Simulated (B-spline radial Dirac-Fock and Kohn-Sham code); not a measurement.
# Subshell photoionisation cross sections of Rf²⁺ against photon energy

System: Rf²⁺, configuration [Rn] 5f14 7s2 (predicted ground configuration).

Input of the calculation (task.json; shells as n, l, electrons):

```json
{"items": [{
  "Z": 104,
  "q": 2,
  "cfg": [[1, 0, 2], [2, 0, 2], [2, 1, 6], [3, 0, 2], [3, 1, 6], [3, 2, 10], [4, 0, 2], [4, 1, 6], [4, 2, 10], [4, 3, 14], [5, 0, 2], [5, 1, 6], [5, 2, 10], [5, 3, 14], [6, 0, 2], [6, 1, 6], [7, 0, 2]],
  "A": 267,
  "rrms": 5.9532,
  "do": ["binding", "quiet", "photo"],
  "hv": [50.9, 60, 80, 100, 400, 539.0, 945.0, 1010.0, 6000, 9251.7, 15800.0, 40000, 49900.0, 80000.0, 100000, 109000.0]
}]}
```

Command: `python xray_run.py task.json out`

These are calculated numbers from a radial atomic solver; the model is independent-particle photoionisation in a Dirac-Hartree-Slater potential with a Latter tail, all multipoles, thresholds from Dirac-Fock ΔSCF. Values are in kb; a dash marks an energy below the computed threshold. Values for outer subshells far above threshold carry numerical ripple of a few per cent.

| hν (eV) | 2p1/2 | 2p3/2 | 3d3/2 | 4d3/2 | 4d5/2 |
| --- | --- | --- | --- | --- | --- |
| 6000 | – | – | 87.3 | 16.4 | 21.7 |
| 9251.7 | – | – | 25.7 | 5.48 | 6.94 |
| 15800 | – | – | 4.94 | 1.21 | 1.44 |
| 40000 | 3.31 | 3.52 | 0.216 | 0.0617 | 0.0658 |
| 49900 | 1.92 | 1.84 | 0.0988 | 0.0289 | 0.0299 |
| 80000 | 0.563 | 0.442 | 0.0181 | 0.00554 | 0.00537 |
| 100000 | 0.311 | 0.223 | 0.00809 | 0.00251 | 0.00236 |
| 109000 | 0.247 | 0.171 | 0.00593 | 0.00185 | 0.00172 |

At 109000 eV the multipoles beyond E1 give 25.9 % of 2p1/2, 34.5 % of 2p3/2, 53.3 % of 3d3/2, 52.4 % of 4d3/2, 55.6 % of 4d5/2.
